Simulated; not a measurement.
The numbers below are computed, except where a source is named.
Species: Lr26+. Configuration: [Xe] 4f14 5d9. Code: a radial shooting solver on a logarithmic mesh with Libxc functionals. Model: Dirac Kohn-Sham, BLYP, spin-unpolarised, spherical densities, finite nucleus; open shells fill j = l - 1/2 first; Fermi nuclear charge, rms radius 5.95 fm (estimated from 0.836 A^(1/3) + 0.57 fm).

Spin-orbit splittings of the eigenvalues, e(l+1/2) - e(l-1/2), with zeta = 2 splitting/(2l+1) and mean radii in bohr:

shell,occ.,splitting (eV),zeta (eV),<r> j=l-1/2,<r> j=l+1/2
2p,6,6831,4554,0.03733,0.04918
3p,6,1621,1081,0.1149,0.1360
3d,10,303.8,121.5,0.1165,0.1224
4p,6,449.7,299.8,0.2611,0.3004
4d,10,78.78,31.51,0.2928,0.3037
4f,14,22.53,6.436,0.2838,0.2890
5p,6,131.9,87.90,0.5309,0.5979
5d,9,21.90,8.760,0.6250,0.6430

Run time: the run behind this took 0.16 s of wall time on one thread (processor not recorded).
